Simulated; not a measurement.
Input (CCSD(T)/def2-SVPD):

Input:
```yaml
crystal:
  periodic: [false, false, false]
  atoms:
    - {symbol: Nb, position_ang: [0.00000000, 0.00000000, 0.00000000]}
basis:
  gaussian:
    orbitals: def2-SVPD
total_charge: 1
magnetization: {spin_polarized: true, initial_magnetization: 4}
correlation: {method: ccsd_t, electrons: outside_noble_gas}
scf: {lower_state_search: full}
```

End of the output:

```
mean field evaluation 704: about -1525.5427 eV, gradient 1.0e0 eV
mean field evaluation 736: about -1526.3224 eV, gradient 9.1e-1 eV
mean field evaluation 768: about -1526.3409 eV, gradient 3.3e-2 eV
mean field evaluation 800: about -1525.8720 eV, gradient 5.2e0 eV
mean field evaluation 832: about -1526.3365 eV, gradient 3.0e-3 eV
mean field evaluation 864: about -1526.3392 eV, gradient 5.0e-2 eV
mean field evaluation 896: about -1522.2311 eV, gradient 5.3e-4 eV
mean field evaluation 928: about -1522.1422 eV, gradient 8.8e-4 eV
mean field evaluation 960: about -1522.4126 eV, gradient 1.8e-2 eV
mean field -1526.34095151 eV, -56.0919953770 hartree, gradient 2.1e-6 eV, S^2 6.002950; 26 other end points of the search recorded, 0 dependent functions left out
determinant -1526.34095151 eV, -56.0919953770 hartree, with singles and doubles -1527.09396166 eV, -56.1196679894 hartree
determinant -1526.33873099 eV, -56.0919137743 hartree, with singles and doubles -1527.09153237 eV, -56.1195787149 hartree
determinant -1526.33651527 eV, -56.0918323479 hartree, with singles and doubles -1526.95600042 eV, -56.1145980075 hartree
determinant -1526.27978670 eV, -56.0897476116 hartree, with singles and doubles -1527.03736830 eV, -56.1175882220 hartree
determinant -1526.07281021 eV, -56.0821413658 hartree, with singles and doubles -1526.83177370 eV, -56.1100327596 hartree
determinant -1525.26524380 eV, -56.0524638477 hartree, with singles and doubles -1526.39936548 eV, -56.0941420509 hartree
determinant -1526.34095151 eV, -56.0919953770 hartree, with singles and doubles -1527.09448431 eV, -56.1196871967 hartree
determinant -1526.33873099 eV, -56.0919137743 hartree, with singles and doubles -1527.09185963 eV, -56.1195907413 hartree
determinant -1526.33651527 eV, -56.0918323479 hartree, with singles and doubles -1526.95688501 eV, -56.1146305154 hartree
determinant -1526.27978670 eV, -56.0897476116 hartree, with singles and doubles -1527.05584347 eV, -56.1182671719 hartree
determinant -1526.07281021 eV, -56.0821413658 hartree, with singles and doubles -1526.83991716 eV, -56.1103320265 hartree
4 core orbitals not correlated
reference -1526.34095151 eV, -56.0919953770 hartree; 4, 0 occupied and 26, 30 virtual orbitals, 223 factors
second order -0.61462652 eV of doubles, -0.00000000 eV of singles
coupled cluster: 0.05 GiB planned
cycle   1  -0.75353250 eV  change    3.0e-7 eV  update   6.1e-6
cycle   2  -0.75353162 eV  change    8.8e-7 eV  update   5.6e-6
cycle   3  -0.75353228 eV  change   -6.6e-7 eV  update   3.8e-6
perturbative correction -0.00626594 eV, -0.0002302691 hartree
Total energy: -1527.10074973 eV, -56.1199174466 hartree
```
